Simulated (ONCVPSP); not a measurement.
radium: ONCV pseudisation with LDA (Perdew-Wang 92), fully relativistic reference atom.

ONCVPSP 4.0.1 input, shortened (lines: element, Z, core and valence counts, functional; n l f; lmax; l rc ep ncon nbas qcut; lloc lpopt rc5 dvloc0; l nproj debl; icmod fcfact rcfact), LDA (Perdew-Wang 92), fully relativistic:

```
  Ra 88.00   13    4  -001012      upf
    1    0    2.00
    2    0    2.00
    2    1    6.00
    3    0    2.00
    3    1    6.00
    3    2   10.00
    4    0    2.00
    4    1    6.00
    4    2   10.00
    4    3   14.00
    5    0    2.00
    5    1    6.00
    5    2   10.00
    6    0    2.00
    6    1    6.00
    7    0    1.50
    7    1    0.50
    2
    0    2.75    0.00    4    8    4.20
    1    3.15    0.00    5    9    3.50
    2    2.45    0.02    4    8    4.50
    4    5    1.65    0.00
    0    2    2.10
    1    2    1.00
    2    2    2.00
    0    0.00    0.00
```

Open shells are filled in proportion to 2j + 1.

In the d channel the program set the typed energies aside and used 0.050, 2.050 Ha (j = l + 1/2; the other j can differ).

Q: Does the generator finish with these settings?

A: Yes, a potential is produced and its reference levels are reproduced.

Q: Estimate the cutoffs (Ha) at which the residual kinetic energy of the hardest occupied pseudo-wave falls to 1 and 0.1 mHa per electron.

A: 6.2 Ha and 7.4 Ha.

Q: What does a ghost test show?

A: Ghosts flagged at negative energy: s at -9.9 eV; GHOST(+) flagged for p3/2 at 43.2 eV, p1/2 at 61.1 eV, d5/2 at 101.7 eV. A true bound ghost makes a file unfit for plane-wave use.

Q: Tests: 6s2 6p6 7s2 7p0; 6s2 6p6 7s1 7p0; 6s2 6p6 7s0 7p0; 6s2 6p5 7s2 7p0. Which has the largest error in its energy relative to the reference configuration, and how large is it?

A: 6s2 6p5 7s2 7p0, with -16 meV (all-electron minus pseudo) on +20.21 eV.

Time and hardware: the ONCVPSP run behind this took 7.4 s of wall time on one thread (processor not recorded).
